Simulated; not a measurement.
The numbers below are computed, except where a source is named.
He II, configuration 1s1.

Level of theory: Dirac Kohn-Sham, LDA (Slater exchange, Perdew-Zunger correlation), spin-unpolarised, spherical densities, finite nucleus; Gaussian nuclear charge, rms radius 1.6755 fm (a radial shooting solver on a logarithmic mesh with Libxc functionals).

Energy parts (hartree):
| part | energy |
|---|---|
| total | -1.86111 |
| kinetic | 1.82816 |
| electron-nucleus | -3.82333 |
| Hartree | 0.59215 |
| exchange-correlation | -0.45808 |

Orbitals (lengths in bohr, moments of r in powers of bohr; r(max) is where P^2 peaks):
| orbital | occ. | eigenvalue (hartree) | <1/r> | r(max) |
|---|---|---|---|---|
| 1s1/2 | 1 | -1.41062 | 1.912 | 0.5162 |
| 2s1/2 | 0 | -0.20824 | 0.3890 | 3.122 |
| 2p1/2 | 0 | -0.17974 | 0.3752 | 2.592 |
| 2p3/2 | 0 | -0.17973 | 0.3751 | 2.592 |

The highest occupied level is 1s1/2 at -38.385 eV. Summed over all electrons, <r^2> = 0.8523 bohr^2, which gives a Langevin (diamagnetic) susceptibility term of -0.675 x 10^-6 cm^3/mol.

Run time: the calculation behind this took 0.03 s on one thread (processor not recorded).
